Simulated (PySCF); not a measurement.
C2H7FSi3, SMILES F[SiH2]C#C[SiH2][SiH3]. Heavy atoms are numbered as in [F:1][SiH2:2][C:3]#[C:4][SiH2:5][SiH3:6]. Hydrogens are named by the atom that carries them.

The structure is a stationary point at r2SCAN-D4/def2-SVP. The structure was generated by enumeration, and PubChem lists no compound with its InChIKey, so it may never have been made.

Level of theory: PySCF with PBE/def2-TZVP.

ESP charges are fitted to the potential on shells at 1.4 to 2.0 van der Waals radii. Atomic charges (e), one atom of each kind:

```json
[
 {"atom": "F1", "meta-Löwdin": "-0.48", "ESP fit": "(withheld)", "Mulliken": "-0.29", "Löwdin": "0.01"},
 {"atom": "Si2 (SiH2)", "meta-Löwdin": "0.91", "ESP fit": "(withheld)", "Mulliken": "0.47", "Löwdin": "0.19"},
 {"atom": "C3", "meta-Löwdin": "-0.28", "ESP fit": "-0.14", "Mulliken": "-0.15", "Löwdin": "-0.18"},
 {"atom": "C4", "meta-Löwdin": "-0.22", "ESP fit": "(withheld)", "Mulliken": "-0.13", "Löwdin": "-0.18"},
 {"atom": "Si5 (SiH2)", "meta-Löwdin": "0.35", "ESP fit": "0.22", "Mulliken": "0.15", "Löwdin": "0.16"},
 {"atom": "Si6 (SiH3)", "meta-Löwdin": "0.18", "ESP fit": "(withheld)", "Mulliken": "0.03", "Löwdin": "0.13"},
 {"atom": "H on Si2", "meta-Löwdin": "-0.09", "ESP fit": "-0.06", "Mulliken": "-0.03", "Löwdin": "-0.03"},
 {"atom": "H on Si5", "meta-Löwdin": "-0.06", "ESP fit": "-0.03", "Mulliken": "0.00", "Löwdin": "-0.01"},
 {"atom": "H on Si6", "meta-Löwdin": "-0.05", "ESP fit": "-0.01", "Mulliken": "0.00", "Löwdin": "-0.02"}
]
```

What belongs in the gaps? (Estimate from the structure and the level; the computed values follow.)


- F1, ESP fit: -0.23
- Si2 (SiH2), ESP fit: 0.46
- C4, ESP fit: -0.15
- Si6 (SiH3), ESP fit: 0.08

Give the Mayer and Wiberg (Löwdin basis) orders of the bonds. (Estimate from the structure and the level; the computed values follow.)


```csv
bond,Mayer,Wiberg
F1–Si2,1.14,1.73
Si2–C3,1.03,1.21
C3–C4,2.48,2.78
C4–Si5,1.05,1.22
Si5–Si6,0.95,1.13
```
